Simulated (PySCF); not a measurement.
Species: 2,3,3,3-tetrafluoropropene, C₃H₂F₄.
SMILES: `C=C(F)C(F)(F)F`

Jobs on this species (9 atoms, 56 electrons) with PySCF (density fitting). Hardware of each: one thread, Arm Neoverse N1 (aarch64), shared host. Other jobs ran on the host; a repeat could differ by tens of per cent or more. Peak memory is the resident size of the whole Python process, interpreter and libraries included.

```csv
level and settings,work,basis functions,SCF cycles,wall time,peak memory
"delta-SCF UKS PBE0, pcX-2 on the ionised atom, pcseg-1 elsewhere, spin-free X2C","ΔSCF core ionisation, 5 holes",139,?,?,?
"delta-SCF UKS HF, pcX-2 on the ionised atom, pcseg-1 elsewhere, spin-free X2C","ΔSCF core ionisation, 5 holes",139,93,41 s,0.52 GiB
"delta-SCF UKS SCAN, pcX-1 on the ionised atom, pcseg-1 elsewhere, spin-free X2C","ΔSCF core ionisation, 5 holes",118,91,38 s,0.52 GiB
"delta-SCF UKS SCAN, pcX-2 on the ionised atom, pcseg-1 elsewhere, spin-free X2C","ΔSCF core ionisation, 5 holes",139,93,48 s,0.47 GiB
"PBE0-D3(BJ)/def2-SVP, grid level 1",geometry optimisation from a GFN2-xTB start shaken at random,108,65,68 s,0.45 GiB
"delta-SCF UKS B3LYP, pcX-2 on the ionised atom, pcseg-1 elsewhere, spin-free X2C","ΔSCF core ionisation, 5 holes",139,82,60 s,0.54 GiB
"delta-SCF UKS PBE, pcX-2 on the ionised atom, pcseg-1 elsewhere, spin-free X2C","ΔSCF core ionisation, 5 holes",139,88,30 s,0.52 GiB
"delta-SCF UKS SCAN, pcX-2 on the ionised atom, pcseg-1 elsewhere, non-relativistic","ΔSCF core ionisation, 5 holes",139,92,46 s,0.52 GiB
"delta-SCF UKS SCAN, def2-TZVP on the ionised atom, pcseg-1 elsewhere, spin-free X2C","ΔSCF core ionisation, 5 holes",125,91,43 s,0.52 GiB
```

Fill in the missing figures.

- delta-SCF UKS PBE0, pcX-2 on the ionised atom, pcseg-1 elsewhere, spin-free X2C; ΔSCF core ionisation, 5 holes: 57 s, 0.52 GiB, 81 SCF cycles

What do all jobs in the table cost together?

About 7.2 min; the longest takes about 16 % of that, and about 2.3 times as long as the shortest.
